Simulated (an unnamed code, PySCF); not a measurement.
Al(Me)2(SMe) (C3H9AlS), SMILES C[S][Al]([CH3])[CH3]. Atoms are numbered in the order given.

```xyz
14

Al     0.2464     0.1472     0.7489
C      0.2990    -0.8042     2.4526
H     -0.1202    -1.8199     2.3862
H     -0.2657    -0.2564     3.2263
H      1.3350    -0.8907     2.8226
C      0.8984     1.9731     0.4706
H      1.7016     2.0104    -0.2847
H      1.3009     2.4039     1.4014
H      0.0980     2.6442     0.1154
S     -0.6129    -0.9575    -0.9336
C     -0.5103     0.2006    -2.3423
H     -0.0534     1.1595    -2.0635
H     -1.5226     0.3884    -2.7255
H      0.0895    -0.2592    -3.1396
```
Charge 0, spin multiplicity 1.

Coordinates come from a PBE0-D3(BJ)/def2-SVP optimisation. The structure was generated by enumeration; whether it is a known compound was not checked. One conformer was computed; it need not be the lowest.

Two levels are set side by side: PBE-D3(BJ)/def2-SVP (unnamed code) and PBE0-D3(BJ)/def2-SVP (unnamed code). Each level has its own optimised geometry; the coordinates shown are those of the second. Frequencies come from the Hessian of PySCF at each geometry. Differences are taken from unrounded values.

```json
[
 {"quantity": "mean bond length (Å)", "PBE0-D3(BJ)": "1.372", "PBE-D3(BJ)": "1.382", "PBE-D3(BJ) minus PBE0-D3(BJ)": "0.010"},
 {"quantity": "bond Al1–C2 (Å)", "PBE0-D3(BJ)": "1.952", "PBE-D3(BJ)": "1.963", "PBE-D3(BJ) minus PBE0-D3(BJ)": "0.011"},
 {"quantity": "bond Al1–C6 (Å)", "PBE0-D3(BJ)": "1.959", "PBE-D3(BJ)": "1.970", "PBE-D3(BJ) minus PBE0-D3(BJ)": "0.012"},
 {"quantity": "bond Al1–S10 (Å)", "PBE0-D3(BJ)": "2.188", "PBE-D3(BJ)": "2.203", "PBE-D3(BJ) minus PBE0-D3(BJ)": "0.015"},
 {"quantity": "bond S10–C11 (Å)", "PBE0-D3(BJ)": "1.827", "PBE-D3(BJ)": "1.843", "PBE-D3(BJ) minus PBE0-D3(BJ)": "0.016"},
 {"quantity": "bond C2–H3 (Å)", "PBE0-D3(BJ)": "1.101", "PBE-D3(BJ)": "1.109", "PBE-D3(BJ) minus PBE0-D3(BJ)": "0.008"},
 {"quantity": "bond C2–H4 (Å)", "PBE0-D3(BJ)": "1.103", "PBE-D3(BJ)": "1.111", "PBE-D3(BJ) minus PBE0-D3(BJ)": "0.008"},
 {"quantity": "bond C2–H5 (Å)", "PBE0-D3(BJ)": "1.103", "PBE-D3(BJ)": "1.111", "PBE-D3(BJ) minus PBE0-D3(BJ)": "0.008"},
 {"quantity": "bond C6–H7 (Å)", "PBE0-D3(BJ)": "1.103", "PBE-D3(BJ)": "1.111", "PBE-D3(BJ) minus PBE0-D3(BJ)": "0.008"},
 {"quantity": "bond C6–H8 (Å)", "PBE0-D3(BJ)": "1.102", "PBE-D3(BJ)": "1.110", "PBE-D3(BJ) minus PBE0-D3(BJ)": "0.008"},
 {"quantity": "bond C6–H9 (Å)", "PBE0-D3(BJ)": "1.103", "PBE-D3(BJ)": "1.111", "PBE-D3(BJ) minus PBE0-D3(BJ)": "0.008"},
 {"quantity": "bond C11–H12 (Å)", "PBE0-D3(BJ)": "1.098", "PBE-D3(BJ)": "1.106", "PBE-D3(BJ) minus PBE0-D3(BJ)": "0.008"},
 {"quantity": "bond C11–H13 (Å)", "PBE0-D3(BJ)": "1.099", "PBE-D3(BJ)": "1.107", "PBE-D3(BJ) minus PBE0-D3(BJ)": "0.008"},
 {"quantity": "bond C11–H14 (Å)", "PBE0-D3(BJ)": "1.099", "PBE-D3(BJ)": "1.107", "PBE-D3(BJ) minus PBE0-D3(BJ)": "0.008"},
 {"quantity": "highest harmonic wavenumber (cm⁻¹)", "PBE0-D3(BJ)": "3188", "PBE-D3(BJ)": "3096", "PBE-D3(BJ) minus PBE0-D3(BJ)": "-92"},
 {"quantity": "mean harmonic wavenumber (cm⁻¹)", "PBE0-D3(BJ)": "1345", "PBE-D3(BJ)": "1305", "PBE-D3(BJ) minus PBE0-D3(BJ)": "-41"},
 {"quantity": "zero-point energy (kcal/mol)", "PBE0-D3(BJ)": "69.23", "PBE-D3(BJ)": "67.14", "PBE-D3(BJ) minus PBE0-D3(BJ)": "-2.09"}
]
```

Exact exchange shortens and stiffens bonds; PBE has none. Differences between two approximate levels are no errors against the true value.
